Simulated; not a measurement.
Consider the redistribution: `[O]=[Ta]([Cl])([Cl])[Cl]` + `CB(O)CN` → `[O]=[Ta]([OH])([Cl])[Cl]` + `CB(Cl)CN`.

Calculated with an electronic-structure code (gas phase, PBE0-D4/def2-TZVP geometries, no zero-point term in ΔE). CCSD(T)/CBS is the MP2 limit (def2-TZVPP, def2-QZVPP) plus CCSD(T) − MP2 in def2-TZVPP, frozen cores. Functionals use def2-TZVPP. B3LYP here is the variant with VWN-RPA as its local correlation; programs differ in this. Elements past krypton have def2 core potentials. For Ta outer-core shells are correlated without core-valence functions, which leaves a few kJ/mol of doubt a bond. Each species was taken in one conformer, which may not be the lowest.

(1) Is it downhill or uphill in electronic energy at CCSD(T)/CBS, and by how much? (An estimate is asked.)

(2) What do these levels give: PBE-D4, ωB97M-V, B3LYP, MP2/def2-QZVPP, SCS-MP2/def2-QZVPP, CCSD/CBS(def2)? (Best estimate.)

Largest T1 diagnostic among the species: 0.019.

## Answers

(1) Computed: Uphill: ΔE = +57.9 kJ/mol.

(2) Computed: PBE-D4 53.6, ωB97M-V 55.0, B3LYP 57.8, MP2/def2-QZVPP 61.8, SCS-MP2/def2-QZVPP 60.9, CCSD/CBS(def2) 56.8 kJ/mol.

Wall times of runs on species here (5 to 13 atoms): PBE-D4/def2-TZVPP single point (4 runs), 2.3 to 2.8 s each; CCSD(T)/def2-TZVPP single point (4 runs), 2.3 to 3.4 min each. They ran on 4 threads of Arm Neoverse V1 or Arm Neoverse V2. The hosts were shared with other jobs. The program was a development build.
